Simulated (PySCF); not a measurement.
[Ce(MeCOO)]2+ at several levels of theory

Computed with PySCF 2.14.0 (density fitting, no spin-orbit coupling) at the geometry relaxed with BP86:

```xyz
8
[Ce(MeCOO)]2+ (singlet in the valence; each metal's 4f electrons, 1 of them, lie in its core potential, out of spins and levels)
Ce    0.0178    0.0000   -0.6152
O     1.0932    0.0000    1.3326
O    -1.1065    0.0000    1.3119
C    -0.0160    0.0000    2.0505
C    -0.0280    0.0000    3.5128
H    -1.0585    0.0000    3.9123
H     0.5491   -0.8817    3.8824
H     0.5491    0.8817    3.8824
```

```tsv
level	basis	state	HOMO (eV)	gap (eV)	charge on Ce1 (e)	population of f-type functions on Ce1 (polarisation alone where 4f lies in the core)	dipole about the centre of mass (D)	largest force component (eV/Å)
BP86	Ce lcecp-1-SVP with ECP47, O def2-SVP, C def2-SVP, H def2-SVP	singlet	-17.44	4.03	1.86	0.06	2.54	0.02
TPSS	the same	singlet	-17.40	4.16	1.90	0.05	2.82	0.34
HF	the same	singlet	-22.67	12.96	2.23	0.05	4.98	2.60
PBE	the same	singlet	-17.35	3.91	1.85	0.06	2.49	0.10
BP86	Ce lcecp-1-TZVP with ECP47, O def2-TZVP, C def2-TZVP, H def2-TZVP	singlet	-17.36	4.09	2.01	0.07	2.56	0.57
```

In the lcecp rows the 4f levels are missing from HOMO and gap, and the state counts the valence alone.

Charges are Mulliken's, which hang on the basis. The relaxation used the grid (50, 194), these runs (75, 302) or, all-electron (x2c bases, spin-free X2C Hamiltonian), (99, 590).

(1) What does wB97X with Ce lcecp-1-SVP with ECP47, O def2-SVP, C def2-SVP, H def2-SVP give here?

An lcecp potential fixes the number of 4f electrons, so in runs with it no electron can move into or out of that shell.

## Answers

(1) state singlet, HOMO (eV) -21.16, gap (eV) 10.83, charge on Ce1 (e) 2.01, population of f-type functions on Ce1 (polarisation alone where 4f lies in the core) 0.06, dipole about the centre of mass (D) 4.01, largest force component (eV/Å) 1.23. Time: 7.3 s on 2 threads of Arm Neoverse V1, on a shared host, from an already converged density.
